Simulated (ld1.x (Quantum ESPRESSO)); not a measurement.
# Pseudopotential generation for Se (Z = 34): PAW, PBEsol, scalar-relativistic.

Se (Z = 34), PAW, made with ld1.x (Quantum ESPRESSO) 7.5 (PBEsol, scalar-relativistic). Core [Ar] 3d10, reference 4s2 4p4. Waves: 4s (bound): rcut 1.15, rcutus 1.40 bohr; 4s channel at 4.05 Ry: rcut 1.15, rcutus 1.40 bohr; 4p (bound): rcut 1.35, rcutus 1.90 bohr; 4p channel at 3.4 Ry: rcut 1.35, rcutus 1.90 bohr; 4d channel at -0.05 Ry: rcut 1.60, rcutus 1.85 bohr; 4d channel at 0.6 Ry: rcut 1.60, rcutus 1.85 bohr. Local part: all-electron potential smoothed inside 1.60 bohr (lloc = -2). Core correction: Bessel-smoothed model core inside 1.15 bohr. Augmentation charge: BESSEL, radius 1.05 bohr.

All-electron outer shells of the reference configuration (PBEsol, scalar-relativistic, ld1.x):

```csv
shell,level (eV),outermost node (bohr),outermost maximum (bohr)
3p,-152.76,0.21,0.50
3d,-53.12,–,0.45
4s,-17.29,0.70,1.51
4p,-6.51,0.74,1.80
```

(1) Does this generation succeed?

## Answers

(1) No. ld1.x (Quantum ESPRESSO) 7.5 stopped with "new_paw_hamiltonian: negative rho": the spherical valence density built from the smooth waves and the augmentation charge turned negative at some radius.

Cost: the run behind this lasted 0.14 s of wall time on one thread (processor not recorded).
